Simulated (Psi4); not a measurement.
Ir, quartet (core potentials on Ir).

Psi4 was given this input:
```
memory 2 GB

molecule mol {
0 4
Ir    0.000000    0.000000    0.000000
}

set {
  basis def2-svp
  reference uks
}

energy('pbe')
print_variables()
```

Estimate the <S^2> that PBE/def2-SVP (Psi4 1.11) returns for this input.

3.754

Predict the total energy from PBE/def2-SVP.

-104.2652 Eh

What number of basis functions does PBE/def2-SVP give?

32

These values belong to the state on which the SCF converged, which isn't shown to be the lowest.
